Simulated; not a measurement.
Sm2+, 60 electrons, occupied as [Xe] 4f6 (the NIST ground configuration). Calculated with a radial shooting solver on a logarithmic mesh with Libxc functionals: Dirac Kohn-Sham, OLYP, spin-unpolarised, spherical densities, point nucleus; open shells fill j = l - 1/2 first.

Radial electron density D(r) = 4 pi r^2 rho(r):

```
   r/bohr * D(r) (the largest magnitude, 109, reaches the edge; | marks zero)
 0.001418 |  *
 0.001876 |    *
 0.002482 |       *
 0.003284 |           *
 0.004345 |                *
 0.005749 |                      *
 0.007607 |                              *
  0.01006 |                                    *
  0.01332 |                                         *
  0.01748 |                                         *
  0.02313 |                                       *
   0.0306 |                                    *
  0.04049 |                                        *
  0.05357 |                                                 *
  0.07088 |                                                      *
  0.09379 |                                                *
   0.1241 |                                        *
   0.1642 |                                            *
   0.2172 |                                              *
   0.2874 |                              *
   0.3803 |                  *
   0.5032 |                      *
   0.6658 |                   *
    0.881 |         *
    1.166 |     *
    1.542 |   *
    2.041 | *
      2.7 *
    3.573 *
    4.727 *
```

D(r) has 4 maxima, at r = 0.0159, 0.0703, 0.196, 0.541 bohr, and minima at 0.0306, 0.129, 0.390 bohr, inside which lie 2.01, 11.20, 29.22 electrons.

Cost: the calculation behind this took 0.14 s on one thread (processor not recorded).
